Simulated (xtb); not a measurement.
Someone meant to run GFN2-xTB with ALPB(water) run with xtb on C₂H₄I (SMILES C[CH]I), doublet, geometry from GFN2-xTB.

Input for xtb:
```
$ xtb mol.xyz --gfn 2 --chrg 0 --uhf 1 --alpb water --json

# file mol.xyz
7

C    -2.39436090    0.28055530
C    -1.04485938    0.87230868    0.61252828
I     0.56267562   -0.17454912   -0.18614563
H    -3.01766262    0.80257773    1.34477534
H    -2.88803816    0.37081655   -0.35820688
H    -2.36273521   -0.77884958    0.86895176
H    -0.91805049    1.93937464    0.62526422
```

Output, abridged:

```
########################################################################
[ERROR] Program stopped due to fatal error
-2- reading geometry input 'mol.xyz' failed
-1- Error: Could not parse coordinates from xyz file
 --> mol.xyz:3:31
  |
3 | C    -2.39436090    0.28055530
  |                               ^ expected real value
  |
########################################################################
```

Diagnose this run.

The z coordinate of atom 1 was lost. The program stops before any SCF cycle: `-1- Error: Could not parse coordinates from xyz file`. Mend: give three coordinates.
```diff
-C    -2.39436090    0.28055530
+C     -2.39436090     0.28055530     0.61829403
```
The mended run converges to -10.05441 Eh.
